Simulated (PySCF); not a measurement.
C4H5Si, charge +1, singlet, at a GFN2-xTB geometry (a state made from the parent by changing its charge). Base run: LC-WPBE/6-31G, TDA (PySCF).

Here is a job for PySCF.
```python
from pyscf import gto, scf, dft, tdscf

mol = gto.M(
    atom='''
C     0.218682   -0.911905   -0.599599
C    -0.917450   -1.409794   -0.292337
C    -1.352408    0.041488   -0.269582
C    -0.601998    1.031247    0.264213
Si    1.216139    0.460862    0.367338
H    -1.559058   -2.263591   -0.314711
H    -2.310376    0.196960   -0.753648
H    -0.971319    2.047651    0.245972
H     2.058013    1.235365   -0.526185
H     1.675836   -0.174669    1.589678
''',
    basis='6-31g',
    charge=1,
    spin=0,
    verbose=4,
)

mf = dft.RKS(mol)
mf.xc = 'lc_wpbe'
mf.kernel()
td = mf.TDA()
td.nstates = 5
td.kernel()
td.analyze()
```

The base run was repeated with changes; each row names its change, and settings that it needs were set with it.

| change | first excitation (eV) | oscillator strength of the first | second (eV) | core-seconds (rough) |
|---|---|---|---|---|
| base | 4.22 | 0.051 | 5.46 | 40 |
| functional = camb3lyp | 4.15 | 0.051 | 5.28 | 40 |
| functional = m062x | ___ | ___ | ___ | 60 |
| basis = 6-31G* | 4.24 | 0.048 | 5.35 | 70 |
| basis = cc-pVDZ | 4.24 | 0.048 | 5.30 | 80 |
| guess vectors = 13 for 5 states | 4.22 | 0.051 | 5.46 | 40 |
| functional = b3lyp | 4.15 | 0.050 | 5.06 | 20 |
| functional = hf | 4.13 | 0.057 | 5.78 | 2 |
| nstates = 15 | 4.22 | 0.051 | 5.46 | 40 |
| functional = bhandhlyp | 4.15 | 0.055 | 5.40 | 20 |
| functional = pbe | 4.17 | 0.042 | 4.77 | 20 |

Problem. What belongs in the gaps?

Solution. 
- functional = m062x, first excitation (eV): 4.00
- functional = m062x, oscillator strength of the first: 0.043
- functional = m062x, second (eV): 5.11

An iterative solver can miss low states, so a row lists the states that it found.
